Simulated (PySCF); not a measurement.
CH3Cl2FGe. Atoms are numbered in the order given.

```xyz
8

C     -1.0637    -1.8359     0.0000
Ge     0.0625    -0.2646     0.0000
F      1.7351    -0.7342     0.0000
Cl    -0.2181     0.9550     1.7518
Cl    -0.2181     0.9550    -1.7518
H     -0.8507    -2.4288    -0.9005
H     -2.1171    -1.5235     0.0000
H     -0.8507    -2.4288     0.9005
```

Geometry: B3LYP-D3(BJ)/def2-SVP. The structure was generated by enumeration, and PubChem lists no compound with its InChIKey, so it may never have been made.

Method: PySCF with ωB97X/def2-TZVP.

ESP charges are fitted to the potential on shells at 1.4 to 2.0 van der Waals radii. Atomic charges (e):

| atom | IAO | meta-Löwdin | Mulliken | ESP fit |
|---|---|---|---|---|
| C1 | -0.70 | -0.56 | -0.46 | -0.65 |
| Ge2 | 1.28 | 1.19 | 0.84 | 0.51 |
| F3 | ? | -0.50 | -0.35 | -0.24 |
| Cl4 | ? | -0.29 | -0.26 | -0.14 |
| Cl5 | ? | -0.29 | -0.26 | -0.14 |
| H6 | ? | 0.15 | 0.16 | 0.23 |
| H7 | ? | 0.15 | 0.16 | 0.20 |
| H8 | ? | 0.15 | 0.16 | 0.23 |

**Question.** What belongs in the gaps? (Estimate from the structure and the level; the computed values follow.)

**Answer.** 
- F3, IAO: -0.52
- Cl4, IAO: -0.30
- Cl5, IAO: -0.30
- H6, IAO: 0.18
- H7, IAO: 0.18
- H8, IAO: 0.18
